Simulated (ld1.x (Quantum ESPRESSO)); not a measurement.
## Pu: TM pseudisation with PBE, scalar-relativistic reference atom.

```
Element                 : Pu (Z = 94)
Generator               : ld1.x (Quantum ESPRESSO) 7.5
Type                    : norm-conserving Troullier–Martins (Kleinman–Bylander form)
Functional              : PBE
Relativity              : scalar-relativistic
Frozen core             : [Xe] 4f14 5d10
Valence charge          : 16
Reference configuration : 5f6 6s2 6p6 6d1 7s1 7p0
Partial waves           : 6s (bound): rc 2.08 bohr; 6d (bound): rc 3.46 bohr; 5f (bound): rc 1.08 bohr; 6p (bound): rc 1.84 bohr
Local potential         : the p channel
Core correction         : none
```

Occupied shells without a wave of their own: 7s. They enter only through the test configuration that unscreens the potential.

All-electron outer shells of the reference configuration (PBE, scalar-relativistic, ld1.x):

| shell | level (eV) | outermost node (bohr) | outermost maximum (bohr) |
| --- | --- | --- | --- |
| 5p | -222.60 | 0.39 | 0.67 |
| 5d | -105.55 | 0.41 | 0.76 |
| 6s | -48.51 | 0.75 | 1.29 |
| 6p | -21.92 | 0.85 | 1.56 |
| 7s | -3.69 | 1.70 | 3.51 |
| 5f | -1.53 | 0.42 | 0.99 |
| 6d | -1.11 | 1.03 | 2.51 |
| 7p | -0.96 | 2.19 | 5.37 |

Results:

```json
{
 "Cutoffs needed": "160 Ry and 180 Ry (the cutoffs (Ry, on a coarse ladder) from which the occupation-weighted sum of valence levels, in a spherical-Bessel basis at the reference potential, stays within 10 and 1 mRy of its value at 400 Ry)",
 "Ghost test": "no extra level below or beside the all-electron valence levels (s, d, f, p tested) (spherical-Bessel basis up to 400 Ry, 20 bohr box)",
 "Configuration tests": "2 of 7 tests not solved or not reliable; not counted: 5f6 6s2 6p6 6d0 7s0 7p1 (solver errors, printed error -2.4 eV); 5f6 6s2 6p6 6d0 7s1 7p1 (solver errors, printed error -1.7 eV)"
}
```

Generation and tests took about 2.5 s on one core of a shared server CPU.
